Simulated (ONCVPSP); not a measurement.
**Lr (Z = 103): one change to an ONCV potential, before and after**

ONCVPSP 4.0.1 input, shortened (lines: element, Z, core and valence counts, functional; n l f; lmax; l rc ep ncon nbas qcut; lloc lpopt rc5 dvloc0; l nproj debl; icmod fcfact rcfact), LDA (Perdew-Wang 92), scalar-relativistic:

```
  Lr 103.00   13    5  -001012      upf
    1    0    2.00
    2    0    2.00
    2    1    6.00
    3    0    2.00
    3    1    6.00
    3    2   10.00
    4    0    2.00
    4    1    6.00
    4    2   10.00
    4    3   14.00
    5    0    2.00
    5    1    6.00
    5    2   10.00
    5    3   14.00
    6    0    2.00
    6    1    6.00
    7    0    2.00
    7    1    1.00
    3
    0    2.10    0.00    4    8    4.40
    1    1.95    0.00    4    7    6.50
    2    1.60    0.11    4    8    6.70
    3    0.80    0.00    4    8   15.00
    4    5    0.70    0.00
    0    2    0.70
    1    2    1.70
    2    2    2.50
    3    1    1.30
    3    3.75    1.05
```

In the d channel the program set the typed energies aside and used 0.050, 2.550 Ha.

All-electron outer shells of the reference configuration (LDA (PZ), scalar-relativistic, ld1.x):

```json
{"shell": "5d", "level (eV)": "-160.58", "outermost node (bohr)": "0.36", "outermost maximum (bohr)": "0.64"}
{"shell": "6s", "level (eV)": "-73.99", "outermost node (bohr)": "0.62", "outermost maximum (bohr)": "1.07"}
{"shell": "6p", "level (eV)": "-32.61", "outermost node (bohr)": "0.72", "outermost maximum (bohr)": "1.32"}
{"shell": "5f", "level (eV)": "-14.47", "outermost node (bohr)": "0.35", "outermost maximum (bohr)": "0.76"}
{"shell": "7s", "level (eV)": "-6.82", "outermost node (bohr)": "1.40", "outermost maximum (bohr)": "2.79"}
{"shell": "7p", "level (eV)": "-1.99", "outermost node (bohr)": "1.84", "outermost maximum (bohr)": "4.22"}
```

Change: local potential polynomial inside 0.50 bohr (lpopt 3, dvloc0 1 Ha).

Cutoffs: the cutoffs (Ha) at which the residual kinetic energy of the hardest occupied pseudo-wave falls to 1 and 0.1 mHa per electron; they do not see the model core or the augmentation charge, which bear on the density cutoff. Errors are all-electron minus pseudo energies relative to the spin-unpolarised reference configuration.

Problem. What does the change do?

Solution. The potential gets neither clearly harder nor softer (114 Ha and 374 Ha → 114 Ha and 374 Ha); both files keep a bound ghost (d, p, s); the lowest positive-energy flag moves from s at 1.6 eV to p at 81.1 eV; of the 3 tests that both files solve, the error grows in 1 and shrinks in 0 by more than 15 % and 0.3 meV (median size 10.4 → 11.8 meV); the range in which the s phases agree widens (upper end 0.0 → 5.0); the range in which the p phases agree narrows (upper end at the end of the scan → 2.0).

| quantity | base | changed |
| --- | --- | --- |
| cutoff, loose | 114 Ha | 114 Ha |
| cutoff, tight | 374 Ha | 374 Ha |
| bound ghosts | s, p, d | s, p, d |
| GHOST(+) flags under 300 eV | s at 1.6 eV | p at 81.1 eV |
| tests with a reliable result | 3 of 4 | 3 of 4 |
| error for 5f14 6s2 6p6 7s2 7p0, meV [ΔE 3.98 eV] | -2.6 | -2.7 |
| error for 5f14 6s2 6p6 7s1 7p0, meV [ΔE 19.15 eV] | -10 | -12 |
| error for 5f14 6s2 6p5 7s2 7p1, meV [ΔE 38.00 eV] | -76 | -87 |
| s: phases at 2.13 bohr within 0.05 rad from the reference energy up to (Ha; the scan ends near 5) | 0.0 | 5.0 |
| p: phases at 1.99 bohr within 0.05 rad from the reference energy up to (Ha; the scan ends near 5) | to the end of the scan | 2.0 |
| d: phases at 1.62 bohr within 0.05 rad from the reference energy up to (Ha; the scan ends near 5) | to the end of the scan | to the end of the scan |
| f: phases at 0.81 bohr within 0.05 rad from the reference energy up to (Ha; the scan ends near 5) | to the end of the scan | to the end of the scan |
| rms error of d²Exc/dni dnj with the model core, mHa | 2.48 | 2.48 |

 A true bound ghost makes a file unfit for plane-wave use even where its test errors are small: the radial tests pick states by their node count and pass the ghost by.

Two timed runs behind this needed 7 s of wall time each, on one thread (processor not recorded).
